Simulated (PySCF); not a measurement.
Molecule: `FCCC#[N+][AlH3-]`, C3H7AlFN.

Mapped SMILES: `[F:1][CH2:2][CH2:3][C:4]#[N+:5][AlH3-:6]`. Hydrogens are named by the atom that carries them.

Spin–spin couplings on one PBE0-D3(BJ)/def2-SVP geometry, PySCF 2.14.0 with density-fitted response routines, gas phase, non-relativistic, equivalent pairs averaged (spin–dipole term only in couplings to heteroatoms); isotopes ²⁷Al, ¹H, ¹³C, ¹⁹F, ¹⁵N; basis pcJ-1.

Task: How do the couplings (Hz) change with the functional? Times are CPU seconds on 1 thread of an Arm Neoverse V1, shared host.

Result: 
| functional | functions | ¹J(Al6,H(Al6)) | ¹J(C2,H(C2)) | ¹J(C3,H(C3)) | ¹J(F1,C2) | ¹J(C3,C4) | ¹J(C4,N5) | ¹J(C2,C3) | core-s |
| --- | --- | --- | --- | --- | --- | --- | --- | --- | --- |
| HF | 236 | 292.2 | 196.7 | 181.8 | -140.0 | 119.7 | -108.8 | 72.9 | 94 |
| LDA | 236 | 230.4 | 123.8 | 109.7 | -262.0 | 49.6 | -28.5 | 22.3 | 25 |
| PBE | 236 | 250.5 | 148.3 | 132.3 | -275.5 | 59.9 | -30.4 | 32.1 | 40 |
| KT2 | 236 | 291.2 | 157.9 | 140.1 | -275.5 | 46.4 | -23.4 | 23.6 | 39 |
| PBE0 | 236 | 253.7 | 153.8 | 136.7 | -246.2 | 66.0 | -36.7 | 37.5 | 110 |
| B97-2 | 236 | 268.1 | 147.2 | 129.5 | -238.7 | 65.4 | -34.7 | 36.8 | 97 |
| BHandHLYP | 236 | 282.0 | 174.5 | 155.9 | -212.3 | 79.0 | -48.9 | 48.5 | 91 |
| CAM-B3LYP | 236 | 267.6 | 159.4 | 142.3 | -235.6 | 67.7 | -39.7 | 39.1 | 130 |
